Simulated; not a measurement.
Final energies of [ZnCl]+ ([Cl][Zn+]) in kcal/mol relative to the state "singlet", each level at its own relaxed geometry (unnamed code in def2-TZVP; correlated levels with the program's default frozen cores; open shells unrestricted; singlets unrestricted at PBE, unrestricted at r2SCAN, unrestricted at B3LYP (VWN5), unrestricted at PBE0, unrestricted at CCSD(T)). These are local relaxations, not a global search.

The multiplicity alone is fixed; the levels may sit in different spatial states of the open shells.

CCSD(T) started from a stationary point reached with PBE0/def2-TZVP, and so inherits that basin.

The structure taken as zero, at frozen-core CCSD(T)/def2-TZVP:

```xyz
2

Zn    -0.5955    -0.6130    -0.5798
Cl     0.5955     0.6130     0.5798
```
Charge +1, spin multiplicity 1.

| state | ends at CCSD(T) as | PBE | r2SCAN | B3LYP (VWN5) | PBE0 | CCSD(T) |
|---|---|---|---|---|---|---|
| singlet | bonds of the start (C∞v) | 0.0 | 0.0 | 0.0 | 0.0 | 0.0 |
| triplet | bonds of the start (C∞v) | 44.8 | 43.3 | 40.3 | 43.4 | 45.5 |

Frozen core orbitals: 10, fewer than the noble-gas cores hold.
